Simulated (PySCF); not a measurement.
**Substituent chemical shifts**

Parent skeleton `[F:1][C:2]([F:3])([F:4])[O:5][CH:6]1[CH2:7][CH2:8]1`; one hydrogen on atom 6 is replaced by X. Hydrogens on one atom are averaged.

- geometry: GFN2-xTB
- σ from GIAO-PBE0/pcSseg-1
- program: PySCF
- isolated molecule, fast rotation and ring inversion assumed for equivalent nuclei, single conformer, no relativistic terms

Scale: ¹⁹F against CFCl3; TMS for ¹³C and ¹H; ¹⁷O vs H2O (reference shieldings calculated alike).

**Question.** Give δ (ppm) for X = iPr, CF3, CN, OSiH3, CH2Cl, OC2H5, SO2CH3.

**Answer.** 
| X | SMILES | F1/F3/F4 | C2 | O5 | C6 | C7/C8 | H(C7)/H(C8) |
| --- | --- | --- | --- | --- | --- | --- | --- |
| iPr | CC(C)C1(OC(F)(F)F)CC1 | -64.0 | 131.0 | 113.4 | 70.6 | 15.0 | 1.05 |
| CF3 | FC(F)(F)OC1(C(F)(F)F)CC1 | -69.1 | 131.3 | 115.2 | 63.4 | 13.3 | 1.52 |
| CN | N#CC1(OC(F)(F)F)CC1 | -71.8 | 131.8 | 127.9 | 49.0 | 19.9 | 1.56 |
| OSiH3 | FC(F)(F)OC1(O[SiH3])CC1 | -69.9 | 132.1 | 155.9 | 90.9 | 16.4 | 1.23 |
| CH2Cl | FC(F)(F)OC1(CCl)CC1 | -69.0 | 132.2 | 125.8 | 67.4 | 17.7 | 1.17 |
| OC2H5 | CCOC1(OC(F)(F)F)CC1 | -71.0 | 131.8 | 150.2 | 95.2 | 15.9 | 1.21 |
| SO2CH3 | CS(=O)(=O)C1(OC(F)(F)F)CC1 | -66.6 | 131.6 | 124.1 | 83.5 | 14.0 | 1.58 |

**Question.** Which position responds most, and to which substituents?

**Answer.** C6: from 49.0 ppm with CN to 95.2 ppm with OC2H5.

Unscaled 19F shifts against computed CFCl3 carry errors that often reach 10 to 50 ppm. Experimental scales use liquid or dissolved standards, which lie at an offset from isolated H2O (liquid H2O: subtract about 36 ppm).

Time and hardware: 7 timed runs behind this (PBE0/pcSseg-1 NMR shielding; inputs of 14 to 22 atoms) took 30 to 84 s of wall time each (median 57 s), on one thread of Arm Neoverse V1 (where recorded). Some hosts were shared with other jobs.
